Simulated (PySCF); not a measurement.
Theory: core-valence-separated Tamm–Dancoff BHandHLYP/aug-pcX-1 (pcseg-1 on H) in PySCF, non-relativistic, gas phase, PBE0-D3(BJ)/def2-SVP geometry. BHandHLYP without relativity tends to put these K edges a few eV too low, so spacings mean more than positions.

Main lines of an unknown, eV (oscillator strength): C K: 280.6 (0.075), 281.2 (0.054), 281.3 (0.116), 283.2 (0.125), 284.5 (0.065). Listed: the first five lines at most of each edge with a tenth or more of its strongest line's intensity; roots within 0.03 eV on the same or equivalent atoms are summed. Only the lowest roots were sought, and the top ones are left out.

Question: Which candidate gives them?
A. `C1=CC=C[CH+]C=C1`
B. `[CH2+]c1ccccc1`

Answer: B. 

- `[CH2+]c1ccccc1`: C K: 280.6 (0.075), 281.2 (0.054), 281.3 (0.116), 283.2 (0.125), 284.5 (0.065). First C line listed at 280.6 eV, hole on the carbon bonded to C and 2 H.
- `c1ccc[cH+]cc1`: C K: 282.0 (0.436), 287.7 (0.142), 288.8 (0.137). First C line listed at 282.0 eV, hole on the aromatic CH carbon.

One conformer each; other structures than these candidates weren't tested.

Of two timed runs behind this (inputs of 14 atoms), the shorter needed 21 s of wall time and the longer 60 s, on one thread of AMD EPYC 7B13 (where recorded). Some hosts were shared, so the times are rough.
